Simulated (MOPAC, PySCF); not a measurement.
SB11H11, neutral singlet in the gas phase. The geometry has C5v symmetry (within 0.05 Å) and had no frequency check at the DFT level, so a distortion to lower symmetry isn't ruled out.

Cartesian coordinates (Å):
```xyz
23

S     -0.9542     1.5448     0.8698
B      0.5560     1.6466    -0.4313
B     -0.5847    -1.4802     0.4610
B      0.9799    -0.8396     1.0394
B     -1.0860     0.9743    -1.0383
B      0.8965     0.9063     1.2576
B     -0.5348    -0.2237     1.6942
B      0.7519    -1.2173    -0.6854
B     -0.9092    -0.7747    -1.1484
B      0.4547     0.3021    -1.5644
B      1.6222     0.2620    -0.2123
B     -1.7600    -0.1816     0.2754
H      0.8372     2.7908    -0.6402
H     -0.9981    -2.5585     0.7860
H      1.6932    -1.4565     1.7810
H     -1.8360     1.6963    -1.6285
H      1.3917     1.5854     2.1094
H     -0.9386    -0.2543     2.8204
H      1.3203    -2.1376    -1.2035
H     -1.5564    -1.3449    -1.9822
H      0.7897     0.5074    -2.6980
H      2.7981     0.4384    -0.3721
H     -2.9334    -0.1858     0.5102
```
Charge 0, multiplicity 1.

All levels are single points at this geometry (PBE0-D3(BJ)/def2-SVP); Pople sets use spherical d functions. Orbital energies aren't observables, and empty levels follow the basis.

| level | HOMO (eV) | LUMO (eV) | gap (eV) | dipole (D) | vertical IE, Delta-SCF (eV) |
|---|---|---|---|---|---|
| ωB97X-D3(BJ)/def2-SVPD in PySCF | -11.59 | 0.29 | 11.88 | 3.51 | – |
| B3LYP/6-31G* in PySCF | -8.82 | -1.63 | 7.20 | 3.20 | – |
| PBE/6-31G* in PySCF | -7.77 | -2.35 | 5.41 | 3.10 | – |
| PM3 in MOPAC | -11.76 | -2.98 | 8.78 | 5.64 | – |
| PM6 in MOPAC | -10.68 | -2.18 | 8.50 | 3.36 | – |
| PM7 in MOPAC | -11.46 | -3.52 | 7.94 | 5.55 | – |
